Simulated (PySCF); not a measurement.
FLi, charge -1, doublet, at a GFN2-xTB geometry (such geometries of metal compounds can be far from the true shape) (a state made from the parent by changing its charge; the spin is typed, not shown lowest); HF/def2-SVP, IEF-PCM(water) in PySCF.

This input is right and runs as meant.

Input for PySCF:
```python
from pyscf import gto, scf, solvent

mol = gto.Mole()
mol.atom = '''
    Li   -0.00000000   -0.00000000   -1.39755737
    F     0.00000000    0.00000000    0.46585246
'''
mol.basis = 'def2-svp'
mol.charge = -1
mol.spin = 1
mol.verbose = 4
mol.build()

mf = scf.UHF(mol)
mf = mf.PCM()
mf.with_solvent.method = 'IEF-PCM'
mf.with_solvent.eps = 78.3553
mf.kernel()
```

It converges to -106.92121 Eh.

Edit:
```diff
 mf.with_solvent.method = 'IEF-PCM'
-mf.with_solvent.eps = 78.3553
+mf.with_solvent.eps = 'water'
 mf.kernel()
```

Problem. Predict the outcome of the edited job.

Solution. Eps was given the solvent's name. The program stops before any SCF cycle: `TypeError: unsupported operand type(s) for -: 'str' and 'float'`.

Edit:
```diff
 mf = mf.PCM()
-mf.with_solvent.method = 'IEF-PCM'
+mf.with_solvent.method = 'IEFPCM-SMD'
 mf.with_solvent.eps = 78.3553
```

Problem. What happens when this is run?

Solution. The model's name is misspelt. The program stops before any SCF cycle: `RuntimeError: Unknown implicit solvent model: IEFPCM-SMD`.
